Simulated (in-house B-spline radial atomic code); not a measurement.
## Ionising Bk with different functionals

Computed with a radial B-spline atomic code at the basis-set limit: scalar-relativistic (spin-free X2C) Hamiltonian, Fermi nucleus of rms radius 5.81532 fm, spin-polarised at highest spin, spherical fractional occupations for the functionals, the average over the highest-spin determinants for Hartree-Fock. The ionisation energy is the difference of two self-consistent energies, [Rn] 5f9 7s2 → [Rn] 5f9 7s1, without Breit or QED terms; ε is the level of the shell that loses the electron (its least bound occupied spin orbital). There is no spin-orbit coupling in this Hamiltonian.

Hybrids are left out here: with spherical fractional occupations of an open shell their exact exchange keeps a self-interaction that integer-occupation calculations don't have.

```csv
method,rung,ΔSCF (eV),-ε(7s) (eV)
Hartree-Fock,Hartree-Fock,5.00,5.19
LDA VWN5,LDA,6.39,3.97
LDA PW92,LDA,6.40,3.97
LDA exchange-only,LDA,5.30,3.11
PBE,GGA,6.12,3.78
PBEsol,GGA,6.10,3.81
BLYP,GGA,?,?
RPBE,GGA,6.04,3.70
PW91,GGA,6.15,3.82
BP86,GGA,6.29,3.95
AM05,GGA,6.06,3.75
OLYP,GGA,5.90,3.46
TPSS,meta-GGA,?,?
SCAN,meta-GGA,6.02,4.01
r2SCAN,meta-GGA,5.86,3.86
revTPSS,meta-GGA,5.93,3.75
```

**Question.** What does TPSS give?

**Answer.** ΔSCF 5.91 eV, and -ε(7s) = 3.71 eV.

**Question.** What does BLYP give?

**Answer.** ΔSCF 6.20 eV, and -ε(7s) = 3.71 eV.

**Question.** How do they compare with the NIST value?

**Answer.** NIST lists 6.198 eV (measured, ground level to ground level). Errors run from -1.20 to +0.20 eV; BLYP is closest (+0.00 eV), but part of that can be cancellation, since the calculations leave out spin-orbit coupling, Breit-QED terms, multiplet and fine-structure energies. Hartree-Fock also lacks correlation.

Timing: 16 timed runs behind this took 0.55 to 1.1 s of wall time each (median 0.61 s), on one thread (processor not recorded).
